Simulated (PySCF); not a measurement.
## ²⁹Si chemical shifts

A single conformation, rapidly exchanging positions averaged, no solvent, non-relativistic. Shieldings: GIAO PBE0/pcSseg-1; structure optimised with GFN2-xTB; PySCF 2.14.

Shieldings were converted by a linear fit to measured shifts: ²⁹Si: δ = 279.94 − 0.822σ (rms 8.9 ppm, 72 shifts, 25.8 ppm with the 6 outliers that the fit left out vs TMS, solution or neat liquid). A few per cent of atoms miss by over 2 rms, more outside the fitted compound classes.

Give the ²⁹Si shifts of `F[Si@@H]1CC[C@H]1C1[SiH2][SiH2][SiH2]1`, `C[C@@H]1CC(=O)O[Si@H]1S[SiH3]`, `CO[SiH2]CC(=C=O)S[SiH3]`, `C[C@@H]1CC(=O)O[Si@@H]1S[SiH3]`, `F[Si@@H]1[SiH2][SiH2][Si@H]1C1CCC1`, `C#C[Si@H](O)OC`, `COC(=O)[C@@H]([SiH2]P)[SiH2]C=O`, `FC[Si]1(C2CC2)[SiH2][SiH2][SiH2]1`, `CN[C@@](C)(CN)[SiH2]C`, `C=C(C)[Si@@]1(F)[SiH2][SiH2][Si@@H]1C`.

Answers


```csv
compound,environment,δ (ppm)
[F:1][Si@@H:2]1[CH2:3][CH2:4][C@H:5]1[CH:6]1[SiH2:7][SiH2:8][SiH2:9]1,"Si2: silicon bonded to 2 C, F, H, in a 4-membered ring",18.6
[F:1][Si@@H:2]1[CH2:3][CH2:4][C@H:5]1[CH:6]1[SiH2:7][SiH2:8][SiH2:9]1,"Si9: silicon bonded to C, Si, 2 H, in a 4-membered ring",-51.0
[F:1][Si@@H:2]1[CH2:3][CH2:4][C@H:5]1[CH:6]1[SiH2:7][SiH2:8][SiH2:9]1,"Si7: silicon bonded to C, Si, 2 H, in a 4-membered ring",-54.9
[F:1][Si@@H:2]1[CH2:3][CH2:4][C@H:5]1[CH:6]1[SiH2:7][SiH2:8][SiH2:9]1,"Si8: silicon bonded to 2 Si, 2 H, in a 4-membered ring",-88.2
[CH3:1][C@@H:2]1[CH2:3][C:4](=[O:5])[O:6][Si@H:7]1[S:8][SiH3:9],"Si7: silicon bonded to C, O, S, H, in a 5-membered ring",14.1
[CH3:1][C@@H:2]1[CH2:3][C:4](=[O:5])[O:6][Si@H:7]1[S:8][SiH3:9],"Si9: silicon bonded to S, 3 H",-53.3
[CH3:1][O:2][SiH2:3][CH2:4][C:5](=[C:6]=[O:7])[S:8][SiH3:9],"Si3: silicon bonded to C, O, 2 H",-24.4
[CH3:1][O:2][SiH2:3][CH2:4][C:5](=[C:6]=[O:7])[S:8][SiH3:9],"Si9: silicon bonded to S, 3 H",-48.0
[CH3:1][C@@H:2]1[CH2:3][C:4](=[O:5])[O:6][Si@@H:7]1[S:8][SiH3:9],"Si7: silicon bonded to C, O, S, H, in a 5-membered ring",11.7
[CH3:1][C@@H:2]1[CH2:3][C:4](=[O:5])[O:6][Si@@H:7]1[S:8][SiH3:9],"Si9: silicon bonded to S, 3 H",-53.8
[F:1][Si@@H:2]1[SiH2:3][SiH2:4][Si@H:5]1[CH:6]1[CH2:7][CH2:8][CH2:9]1,"Si2: silicon bonded to F, 2 Si, H, in a 4-membered ring",49.9
[F:1][Si@@H:2]1[SiH2:3][SiH2:4][Si@H:5]1[CH:6]1[CH2:7][CH2:8][CH2:9]1,"Si5: silicon bonded to C, 2 Si, H, in a 4-membered ring",-20.5
[F:1][Si@@H:2]1[SiH2:3][SiH2:4][Si@H:5]1[CH:6]1[CH2:7][CH2:8][CH2:9]1,"Si3: silicon bonded to 2 Si, 2 H, in a 4-membered ring",-81.9
[F:1][Si@@H:2]1[SiH2:3][SiH2:4][Si@H:5]1[CH:6]1[CH2:7][CH2:8][CH2:9]1,"Si4: silicon bonded to 2 Si, 2 H, in a 4-membered ring",-93.9
C#C[Si@H](O)OC,"silicon bonded to C, 2 O, H",-50.1
[CH3:1][O:2][C:3](=[O:4])[C@@H:5]([SiH2:6][PH2:7])[SiH2:8][CH:9]=[O:10],"Si6: silicon bonded to C, P, 2 H",-42.2
[CH3:1][O:2][C:3](=[O:4])[C@@H:5]([SiH2:6][PH2:7])[SiH2:8][CH:9]=[O:10],"Si8: silicon bonded to 2 C, 2 H",-66.0
[F:1][CH2:2][Si:3]1([CH:4]2[CH2:5][CH2:6]2)[SiH2:7][SiH2:8][SiH2:9]1,"Si3: silicon bonded to 2 C, 2 Si, in a 4-membered ring",1.8
[F:1][CH2:2][Si:3]1([CH:4]2[CH2:5][CH2:6]2)[SiH2:7][SiH2:8][SiH2:9]1,"Si7/9: silicon bonded to 2 Si, 2 H, in a 4-membered ring (×2)",-86.7
[F:1][CH2:2][Si:3]1([CH:4]2[CH2:5][CH2:6]2)[SiH2:7][SiH2:8][SiH2:9]1,"Si8: silicon bonded to 2 Si, 2 H, in a 4-membered ring",-94.5
CN[C@@](C)(CN)[SiH2]C,"silicon bonded to 2 C, 2 H",-36.1
[CH2:1]=[C:2]([CH3:3])[Si@@:4]1([F:5])[SiH2:6][SiH2:7][Si@@H:8]1[CH3:9],"Si4: silicon bonded to C, F, 2 Si, in a 4-membered ring",40.0
[CH2:1]=[C:2]([CH3:3])[Si@@:4]1([F:5])[SiH2:6][SiH2:7][Si@@H:8]1[CH3:9],"Si8: silicon bonded to C, 2 Si, H, in a 4-membered ring",-38.3
[CH2:1]=[C:2]([CH3:3])[Si@@:4]1([F:5])[SiH2:6][SiH2:7][Si@@H:8]1[CH3:9],"Si6: silicon bonded to 2 Si, 2 H, in a 4-membered ring",-82.3
[CH2:1]=[C:2]([CH3:3])[Si@@:4]1([F:5])[SiH2:6][SiH2:7][Si@@H:8]1[CH3:9],"Si7: silicon bonded to 2 Si, 2 H, in a 4-membered ring",-103.1
```

Run times: 10 timed runs behind this (PBE0/pcSseg-1 NMR shielding; inputs of 12 to 24 atoms) needed 14 s to 3.3 min of wall time each (median 1.7 min), on one thread of various Arm Neoverse and Intel Xeon processors. The hosts were shared, so the times are rough.
